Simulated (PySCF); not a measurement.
The PySCF input:
```python
from pyscf import gto, scf, mp

mol = gto.M(
    atom='''
C     1.482554    0.659323   -0.016558
C    -0.031544    0.783952    0.002485
S    -0.844717   -0.823715    0.008237
H    -0.371046    1.312006    0.895435
H    -0.392973    1.316748   -0.878969
H     1.933955    1.649482   -0.019490
H     1.830643    0.118414    0.860426
H     1.808830    0.123132   -0.904755
''',
    basis='sto-3g',
    charge=0,
    spin=1,
    verbose=4,
)

mf = scf.UHF(mol)
mf.kernel()

pt = mp.MP2(mf)
pt.kernel()
print('E(MP2) = %.10f' % pt.e_tot)
```

What SCF-reference <S^2> does PySCF with MP2/STO-3G give?

0.754

Give the total energy at the level MP2/STO-3G.

-470.9949 Eh

What MP2 correlation energy does MP2/STO-3G give?

-0.1167 Eh

Give the SCF-reference HOMO energy at the level MP2/STO-3G.

-6.04 eV

Estimate the number of basis functions that MP2/STO-3G returns for this input.

24

These values belong to the state on which the SCF converged, which isn't shown to be the lowest.
